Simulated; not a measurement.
Program: an electronic-structure code.

input.yaml

```yaml
crystal:
  periodic: [false, false, false]
  atoms:
    - { symbol: Hf, position_ang: [-0.107214, -0.108445, 0.00973] }
    - { symbol: Cl, position_ang: [-0.234054, -0.082489, 2.386652] }
    - { symbol: O, position_ang: [1.694138, -0.146896, -0.623257] }
    - { symbol: H, position_ang: [2.608112, -0.330626, -0.847969] }
    - { symbol: "N", position_ang: [-0.887713, 1.615545, -0.694901] }
    - { symbol: H, position_ang: [-1.845197, 1.930679, -0.533806] }
    - { symbol: H, position_ang: [-0.409719, 2.315123, -1.261191] }
    - { symbol: Cl, position_ang: [-1.407153, -1.925591, -0.810757] }
basis:
  gaussian: { orbitals: def2-SVP }
hamiltonian:
  xc: b3lyp
  dispersion: d4
md:
  timestep: 1.0
  n_steps: 25
  ensemble: nve
  temperature: 1000.0
  initial_velocities: maxwell_boltzmann
  seed: 660513
  friction: 0.01
```

Run as:

```bash
$ dft run input.yaml --threads 4 --pin off --max-ram 5120MiB --backend cpu --events-out ev --progress --plain --runs-dir out
```

Question: Does this input run?

Answer: The input was rejected before any iteration.

```
Error: invalid value for `md.friction`: only applies to ensemble: nvt_langevin or npt_langevin — drop it or switch ensemble
```

Timing: the B3LYP-D4/def2-SVP dynamics run behind this (8 atoms in its input) lasted 0.02 s of wall time on 4 threads of Arm Neoverse V1. The host was shared, so the time is rough. The program was a development build.
